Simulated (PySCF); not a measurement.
SiGeH6O3

SiGeH6O3 is a small molecule, neutral, singlet. The structure, one conformer, was relaxed in the gas phase by PBE0-D3(BJ)/def2-SVP. No frequency run checks that it is a minimum.

SMILES: O[Si](O)(O)[GeH3]

```tsv
atom	x (Å)	y (Å)	z (Å)
Si1	-0.452	-0.361	-0.241
Ge2	0.950	1.122	0.957
O3	-0.853	-1.725	0.606
O4	0.309	-0.931	-1.608
O5	-1.836	0.487	-0.554
H6	2.251	0.400	1.362
H7	1.349	2.331	0.086
H8	0.272	1.648	2.233
H9	-0.315	-2.501	0.422
H10	0.662	-0.274	-2.215
H11	-2.597	-0.033	-0.834
```

Shieldings: GIAO PBE0/pcSseg-2. Shifts are against computed references at the same level: H TMS (σ 31.24 ppm), Si TMS (σ 341.3 ppm). Core levels by delta-SCF with SCAN, pcX-2 on the ionised atom and pcseg-1 elsewhere, spin-free X2C (2p3/2 is the spin-free 2p value less a third of a first-order spin-orbit splitting); from the vacuum level, for chosen atoms.

(1) Give the NMR and core-level values of the distinct atoms.

(2) By CAM-B3LYP/def2-SVPD (TDDFT singlets, Tamm-Dancoff triplets, ionisation by delta-SCF), where does absorption start, and what does vertical ionisation take?

## Answers

(1) 
```
   atoms   bonded to  σ (ppm)  δ (ppm)  core level (eV)
     Si1  1 Ge + 3 O    367.8    -26.5     2p3/2 107.97
     Ge2  1 Si + 3 H   1707.4        -                -
      O3  1 Si + 1 H    260.7        -        1s 538.70
      O4  1 Si + 1 H    236.6        -        1s 538.70
      O5  1 Si + 1 H    250.3        -        1s 538.69
H6 H7 H8        1 Ge    27.88     3.37                -
      H9         1 O    29.31     1.93                -
     H10         1 O    29.27     1.97                -
     H11         1 O    29.15     2.10                -
```

Values are those of this one static structure, with the three H of a rotating XH3 group averaged; atoms that internal rotation interchanges would show their mean in an NMR spectrum.

(2) The lowest singlet lies at 7.02 eV (f 0.162), the lowest triplet at 6.53 eV; vertical ionisation takes 10.27 eV.

Shieldings and excitations lack spin-orbit coupling, which matters at and next to atoms heavier than Zn.

Time and hardware: 3 timed runs behind this (inputs of 11 atoms) took 24 to 45 s of wall time each, on one thread of Arm Neoverse V1. Of these: PBE0/pcSseg-2 NMR shielding, 45 s; TDDFT CAM-B3LYP/def2-SVPD, 45 s. This isn't a like-for-like benchmark. The hosts were shared, so the times are rough.
